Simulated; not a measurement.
K+, configuration [Ne] 3s1 3p6 4f1 (not the ground configuration).

All-electron calculation, scalar-relativistic Kohn-Sham, SCAN, spin-polarised, spherical densities, finite nucleus; open shells are filled with parallel spins first; meta-GGA in the generalised Kohn-Sham scheme; Fermi nuclear charge, rms radius 3.4349 fm. Program: a radial shooting solver on a logarithmic mesh with Libxc functionals.

Energy parts (eV):
total: -16340.284
kinetic: 16439.669
electron-nucleus: -38560.270
Hartree: 6677.654
exchange-correlation: -897.337

Orbitals (lengths in bohr, moments of r in powers of bohr; r(max) is where P^2 peaks; r(90%) holds 90 % of the orbital's charge):
orbital  occ.  eigenvalue (eV)  r(90%)      <r^4>   r(max)      <r>
1s up       1        -3561.121   0.145  0.0002021  0.05303  0.08107
1s down     1        -3560.708   0.145  0.0002021  0.05303  0.08107
2s up       1        -381.0093   0.601    0.05571   0.3174   0.3860
2s down     1        -380.7667   0.601    0.05548   0.3176   0.3860
2p up       3        -305.5520   0.577    0.04826   0.2627   0.3496
2p down     3        -305.1733   0.577    0.04800   0.2628   0.3496
3s up       1         -55.8570    1.83      4.793    1.061    1.228
3p up       3         -37.7544    2.05      7.448    1.125    1.339
3p down     3         -36.0215    2.09      8.065    1.136    1.362
4f up       1          -2.4414    12.9      11620    8.080    9.025

The highest occupied level is 4f up at -2.441 eV. The electron density at the nucleus is 5184 e/bohr^3 (large components only).

Empty levels of this run are not shown, since the potential may be unsettled where no density lies.

Cost: the run behind this took 0.2 s (wall time) on one thread (processor not recorded).
